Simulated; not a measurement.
Relaxation of Cl2H4OSi2 (intended: SMILES O[Si]([SiH3])(Cl)Cl; torsions set: H6-O1-Si2-Cl4 = -60 deg, Cl4-Si2-Si3-H7 = -120 deg). Method: PBE/def2-TZVP, restricted.

Input:
```yaml
crystal:
  periodic: [false, false, false]
  atoms:
    - { symbol: O, position_ang: [-1.6455, -0.2425, -1.2307] }
    - { symbol: Si, position_ang: [-0.8891, -0.0108, 0.2926] }
    - { symbol: Si, position_ang: [1.3063, 0.2801, 0.0025] }
    - { symbol: Cl, position_ang: [-1.2148, -1.6889, 1.5021] }
    - { symbol: Cl, position_ang: [-1.6953, 1.684, 1.2199] }
    - { symbol: H, position_ang: [-1.2156, -1.0528, -1.6041] }
    - { symbol: H, position_ang: [1.6952, 1.5986, 0.524] }
    - { symbol: H, position_ang: [1.622, 0.2039, -1.4314] }
    - { symbol: H, position_ang: [2.0368, -0.7716, 0.7251] }
basis:
  gaussian: { orbitals: def2-TZVP }
hamiltonian:
  xc: pbe
magnetization:
  spin_polarized: false
relax:
  f_tol: 0.004
  max_steps: 150
  escape_saddle: false
```

Output:

```
[...]
integrals: 0.16 GiB planned
1343 factors; their error is unknown
mean field: 0.89 GiB planned
mean field -42898.55499689 eV, -1576.4928184508 hartree, gradient 9.2e-6 eV, S^2 0.000000; 0 other end points of the search recorded, 0 dependent functions left out
the calculation of the forces begins
reference -42898.55504293 eV, -1576.4928201429 hartree; 37, 37 occupied and 166, 166 virtual orbitals, 1343 factors
relax step  19: F+E_penalty+E_count = -42898.55499689 eV  Δ(F+E_penalty+E_count) = +1.869e-4 eV  max|allowed force component| = 3.755e-1 eV/Å  Δτ_max = 0.0264 Å  (30 SCF iters, rejected (line search))
these checks for a lower state are left out or cut short: starts, cluster_reference, orbital_swaps, neighbouring_geometries, increment
integrals: 0.16 GiB planned
1343 factors; their error is unknown
mean field: 0.89 GiB planned
mean field -42898.55616403 eV, -1576.4928613422 hartree, gradient 9.8e-6 eV, S^2 0.000000; 0 other end points of the search recorded, 0 dependent functions left out
the calculation of the forces begins
reference -42898.55621002 eV, -1576.4928630326 hartree; 37, 37 occupied and 166, 166 virtual orbitals, 1343 factors
relax step  20: F+E_penalty+E_count = -42898.55616403 eV  Δ(F+E_penalty+E_count) = -9.803e-4 eV  max|allowed force component| = 8.896e-2 eV/Å  Δτ_max = 0.0129 Å  (31 SCF iters, accepted)
these checks for a lower state are left out or cut short: starts, cluster_reference, orbital_swaps, neighbouring_geometries, increment
integrals: 0.16 GiB planned
1343 factors; their error is unknown
mean field: 0.89 GiB planned
mean field evaluation 160: about -42898.5578 eV, gradient 3.0e-3 eV
mean field -42898.55782809 eV, -1576.4929224953 hartree, gradient 1.0e-5 eV, S^2 0.000000; 0 other end points of the search recorded, 0 dependent functions left out
the calculation of the forces begins
reference -42898.55787412 eV, -1576.4929241870 hartree; 37, 37 occupied and 166, 166 virtual orbitals, 1343 factors
relax step  21: F+E_penalty+E_count = -42898.55782809 eV  Δ(F+E_penalty+E_count) = -1.664e-3 eV  max|allowed force component| = 1.012e-2 eV/Å  Δτ_max = 0.0670 Å  (30 SCF iters, accepted)
these checks for a lower state are left out or cut short: starts, cluster_reference, orbital_swaps, neighbouring_geometries, increment
integrals: 0.16 GiB planned
1343 factors; their error is unknown
mean field: 0.89 GiB planned
mean field -42898.55693306 eV, -1576.4928896038 hartree, gradient 9.8e-6 eV, S^2 0.000000; 0 other end points of the search recorded, 0 dependent functions left out
the calculation of the forces begins
reference -42898.55697914 eV, -1576.4928912973 hartree; 37, 37 occupied and 166, 166 virtual orbitals, 1343 factors
relax step  22: F+E_penalty+E_count = -42898.55693306 eV  Δ(F+E_penalty+E_count) = +8.950e-4 eV  max|allowed force component| = 2.933e-1 eV/Å  Δτ_max = 0.0560 Å  (30 SCF iters, rejected (line search))
these checks for a lower state are left out or cut short: starts, cluster_reference, orbital_swaps, neighbouring_geometries, increment
integrals: 0.16 GiB planned
1343 factors; their error is unknown
mean field: 0.89 GiB planned
mean field -42898.55804025 eV, -1576.4929302923 hartree, gradient 9.7e-6 eV, S^2 0.000000; 0 other end points of the search recorded, 0 dependent functions left out
the calculation of the forces begins
reference -42898.55808630 eV, -1576.4929319843 hartree; 37, 37 occupied and 166, 166 virtual orbitals, 1343 factors
relax step  23: F+E_penalty+E_count = -42898.55804025 eV  Δ(F+E_penalty+E_count) = -2.122e-4 eV  max|allowed force component| = 3.528e-3 eV/Å  Δτ_max = 0.0239 Å  (30 SCF iters, accepted)
these checks for a lower state are left out or cut short: starts, cluster_reference, orbital_swaps, neighbouring_geometries, increment
integrals: 0.16 GiB planned
1343 factors; their error is unknown
mean field: 0.89 GiB planned
mean field -42898.55797728 eV, -1576.4929279780 hartree, gradient 9.8e-6 eV, S^2 0.000000; 0 other end points of the search recorded, 0 dependent functions left out
the calculation of the forces begins
reference -42898.55802333 eV, -1576.4929296705 hartree; 37, 37 occupied and 166, 166 virtual orbitals, 1343 factors
relax step  24: F+E_penalty+E_count = -42898.55797728 eV  Δ(F+E_penalty+E_count) = +6.297e-5 eV  max|allowed force component| = 6.349e-2 eV/Å  Δτ_max = 0.0262 Å  (31 SCF iters, rejected (line search))
these checks for a lower state are left out or cut short: starts, cluster_reference, orbital_swaps, neighbouring_geometries, increment
integrals: 0.16 GiB planned
1343 factors; their error is unknown
mean field: 0.89 GiB planned
mean field -42898.55808239 eV, -1576.4929318408 hartree, gradient 9.8e-6 eV, S^2 0.000000; 0 other end points of the search recorded, 0 dependent functions left out
the calculation of the forces begins
reference -42898.55812844 eV, -1576.4929335331 hartree; 37, 37 occupied and 166, 166 virtual orbitals, 1343 factors
relax step  25: F+E_penalty+E_count = -42898.55808239 eV  Δ(F+E_penalty+E_count) = -4.214e-5 eV  max|allowed force component| = 4.828e-3 eV/Å  Δτ_max = 0.0128 Å  (30 SCF iters, accepted)
these checks for a lower state are left out or cut short: starts, cluster_reference, orbital_swaps, neighbouring_geometries, increment
integrals: 0.16 GiB planned
1343 factors; their error is unknown
mean field: 0.89 GiB planned
mean field evaluation 192: about -42898.5750 eV, gradient 3.3e-4 eV
mean field -42898.55808924 eV, -1576.4929320926 hartree, gradient 9.9e-6 eV, S^2 0.000000; 0 other end points of the search recorded, 0 dependent functions left out
the calculation of the forces begins
reference -42898.55813529 eV, -1576.4929337850 hartree; 37, 37 occupied and 166, 166 virtual orbitals, 1343 factors
relax step  26: F+E_penalty+E_count = -42898.55808924 eV  Δ(F+E_penalty+E_count) = -6.850e-6 eV  max|allowed force component| = 7.517e-3 eV/Å  Δτ_max = 0.0066 Å  (31 SCF iters, accepted)
these checks for a lower state are left out or cut short: starts, cluster_reference, orbital_swaps, neighbouring_geometries, increment
integrals: 0.16 GiB planned
1343 factors; their error is unknown
mean field: 0.89 GiB planned
mean field -42898.55809503 eV, -1576.4929323053 hartree, gradient 2.6e-5 eV, S^2 0.000000; 0 other end points of the search recorded, 0 dependent functions left out
the calculation of the forces begins
reference -42898.55814109 eV, -1576.4929339979 hartree; 37, 37 occupied and 166, 166 virtual orbitals, 1343 factors
relax step  27: F+E_penalty+E_count = -42898.55809503 eV  Δ(F+E_penalty+E_count) = -5.790e-6 eV  max|allowed force component| = 5.771e-3 eV/Å  Δτ_max = 0.0019 Å  (22 SCF iters, accepted)
these checks for a lower state are left out or cut short: starts, cluster_reference, orbital_swaps, neighbouring_geometries, increment
integrals: 0.16 GiB planned
1343 factors; their error is unknown
mean field: 0.89 GiB planned
mean field -42898.55810151 eV, -1576.4929325435 hartree, gradient 2.1e-5 eV, S^2 0.000000; 0 other end points of the search recorded, 0 dependent functions left out
the calculation of the forces begins
reference -42898.55814757 eV, -1576.4929342361 hartree; 37, 37 occupied and 166, 166 virtual orbitals, 1343 factors
relax step  28: F+E_penalty+E_count = -42898.55810151 eV  Δ(F+E_penalty+E_count) = -6.482e-6 eV  max|allowed force component| = 6.766e-4 eV/Å  Δτ_max = 0.0023 Å  (23 SCF iters, accepted)
integrals: 0.16 GiB planned
1343 factors; their error is unknown
mean field: 0.89 GiB planned
mean field evaluation 224: about -42898.5581 eV, gradient 2.6e-3 eV
mean field -42898.55810151 eV, -1576.4929325435 hartree, gradient 2.0e-5 eV, S^2 0.000000; 1 other end points of the search recorded, 0 dependent functions left out
the calculation of the forces begins
reference -42898.55814757 eV, -1576.4929342361 hartree; 37, 37 occupied and 166, 166 virtual orbitals, 1343 factors
Total energy: -42898.55814757 eV, -1576.4929342361 hartree
Atom 0 at    -1.435375    -0.050678    -1.321332 Å, force     0.000131     0.000070     0.000677 eV/Å
Atom 1 at    -0.780988    -0.207224     0.182065 Å, force     0.000527     0.000188    -0.000304 eV/Å
Atom 2 at     1.496595     0.316403     0.052348 Å, force     0.000039     0.000037     0.000080 eV/Å
Atom 3 at    -1.056049    -2.138626     0.887612 Å, force    -0.000092    -0.000079    -0.000170 eV/Å
Atom 4 at    -1.751837     1.044638     1.521522 Å, force     0.000013    -0.000043     0.000276 eV/Å
Atom 5 at    -2.383855    -0.235766    -1.422710 Å, force    -0.000599    -0.000161    -0.000601 eV/Å
Atom 6 at     1.656617     1.724998    -0.419265 Å, force     0.000048    -0.000095    -0.000178 eV/Å
Atom 7 at     2.169086    -0.621181    -0.896791 Å, force    -0.000040    -0.000114     0.000153 eV/Å
Atom 8 at     2.085805     0.167436     1.416551 Å, force    -0.000026     0.000196     0.000069 eV/Å
Dipole moment:    -0.027256     0.030138    -0.178308 e Å
```

Vibrations at the relaxed geometry, end of the output:

```
Atom 0 at    -1.435375    -0.050678    -1.321332 Å, force     0.000068     0.000118     0.000654 eV/Å
Atom 1 at    -0.780988    -0.207224     0.182065 Å, force     0.000585     0.000230    -0.000241 eV/Å
Atom 2 at     1.496595     0.316403     0.052348 Å, force     0.000105     0.000068     0.000080 eV/Å
Atom 3 at    -1.056049    -2.138626     0.887612 Å, force    -0.000106    -0.000057    -0.000153 eV/Å
Atom 4 at    -1.751837     1.044638     1.521522 Å, force     0.000005    -0.000112     0.000192 eV/Å
Atom 5 at    -2.383855    -0.235766    -1.422710 Å, force    -0.000552    -0.000199    -0.000570 eV/Å
Atom 6 at     1.656617     1.724998    -0.419265 Å, force     0.000047    -0.000072    -0.000166 eV/Å
Atom 7 at     2.169086    -0.621181    -0.896791 Å, force    -0.000098    -0.000146     0.000126 eV/Å
Atom 8 at     2.085805     0.167436     1.416551 Å, force    -0.000054     0.000170     0.000078 eV/Å
Dipole moment:    -0.027260     0.030137    -0.178313 e Å
Vibrations: 91.88 95.02 117.28 178.89 181.40 231.23 281.28 380.59 482.81 497.72 538.39 560.74 797.12 828.44 897.78 901.31 911.18 2166.51 2185.12 2187.45 3733.18 cm⁻¹, zero-point energy 1.131063 eV
```

Outcome: the intended bonds are there; minimum. On the way the run lingered on a plateau 2.58 kcal/mol above its end. Bonds are judged by distance (1.2 times the sum of covalent radii, 1.32 for bridging hydrogen, 1.5 where pieces are held stiffly; atoms across a flat four-ring of two O, N, S or halogen bridges, and doubly bridged s-block atoms, are not joined).
